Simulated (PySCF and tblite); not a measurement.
Values are calculated unless marked as measured or tabulated.
System: C2H10OP2Si2, numbered as in [CH3:1][O:2][Si:3]1([CH3:4])[PH:5][SiH2:6][PH:7]1.

Motion: pyramidal inversion at P5. GFN2-xTB gives an electronic barrier of 18.5 kcal/mol and a reaction energy of 0.5 kcal/mol.

Task: What does BHandHLYP/pcSseg-1 + D3(BJ) give on GFN2-xTB geometries?

Result: A barrier of 16.2 kcal/mol, 2.2 below the tight-binding barrier (from unrounded values), a reaction energy of 0.3 kcal/mol and, with GFN2-xTB thermal terms, ΔG‡(298 K) = 15.6 kcal/mol and k = 22 s⁻¹ (1 equivalent path).

Programs: tblite and PySCF.

Cost: the run behind this (17 atoms in its input) needed 6.4 min on one thread of Intel Xeon at 2.5 GHz, with a peak memory of 0.94 GiB. The host was shared, so the time is rough.
